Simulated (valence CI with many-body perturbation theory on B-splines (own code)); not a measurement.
## No79+: one-electron terms

Calculated by valence CI with perturbative core correlation (CI+MBPT): five valence electrons over a frozen Dirac-Fock core [Ar], radial functions for each j: 7 s, 7 p, 8 d, 6 f, 4 g, 1 h, with the one-electron correlation potential Σ1, the two-electron term Σ2, the three-electron term Σ3, Breit, model QED; selected CI, second order for the rest (own B-spline code, finite nucleus).

No measured spectrum was set against this ion. As an estimate, large intervals hold to a few tenths of a per cent, small ones and those within an open d or f shell to about a per cent. The list stops below the first excitations out of the core. Only levels of the ground parity were solved; by the run's estimate the other parity begins above the list, which can be wrong where configurations are misplaced.

These are the spectroscopic orbitals of the CI (the correlating ones are not listed), shaped by the core and the other valence electrons. h is the expectation value of the core's Dirac-Fock operator, without the valence repulsion; Σ1 is computed up to l = 3 at one energy for each symmetry, that of its lowest orbital but kept below the first core excitation, so for empty shells it is not the orbital's own correlation shift; Breit and QED include the response of the core.

```tsv
Orbital	h (hartree)	Σ1 (cm⁻¹)	Breit (cm⁻¹)	QED (cm⁻¹)	⟨r⟩ (bohr)
4s1/2	-274.55	-9987	60268	47404	0.2353
5s1/2	-168.12	-3760	28521	23207	0.3850
6s1/2	-113.38	-1873	15402	12912	0.5727
4p1/2	-269.14	-12113	95513	8852	0.2288
5p1/2	-165.44	-4436	46230	4389	0.3801
6p1/2	-111.87	-2207	24842	2459	0.5696
4p3/2	-244.29	-9847	43329	9868	0.2542
5p3/2	-153.27	-3908	21839	5044	0.4117
6p3/2	-105.03	-1999	14402	2880	0.6078
3d3/2	-435.39	-24054	106900	-5045	0.1110
4d3/2	-237.56	-12340	41281	-1132	0.2362
5d3/2	-149.99	-4872	20396	-442	0.3976
3d5/2	-422.62	-17953	57807	1012	0.1162
4d5/2	-232.49	-10839	22601	1050	0.2425
5d5/2	-147.43	-4165	11177	629	0.4054
4f5/2	-226.75	-29609	8319	-1599	0.2124
5f5/2	-144.76	-11392	3696	-756	0.3777
4f7/2	-224.76	-19910	2173	-445	0.2155
5f7/2	-143.71	-7751	1197	-169	0.3813
5g7/2	-142.15		790	-267	0.3378
5g9/2	-141.61		61.7	33.1	0.3398
```

Among the shells of the start configuration 3d5, Σ1 is largest in size for 3d3/2, where it is 0.025 % of h.

Lowest root of each symmetry, sizes in configuration state functions:

```tsv
J	Parity	Roots	Reference	Variational	Second order	Change by selected CI (cm⁻¹)	Change by second order (cm⁻¹)
1/2	even	1	39	13038	6501	-27827	-6
3/2	even	2	67	22529	57742	-25260	-8
5/2	even	3	81	23259	66799	-26277	-16
7/2	even	2	72	23044	24564	-24305	-37
9/2	even	1	56	22530	21493	-25173	-25
11/2	even	1	35	20464	15790	-23533	-11
```

The calculation behind this took 64 s on one thread of Arm Neoverse V2. The host was shared, so the time is rough.
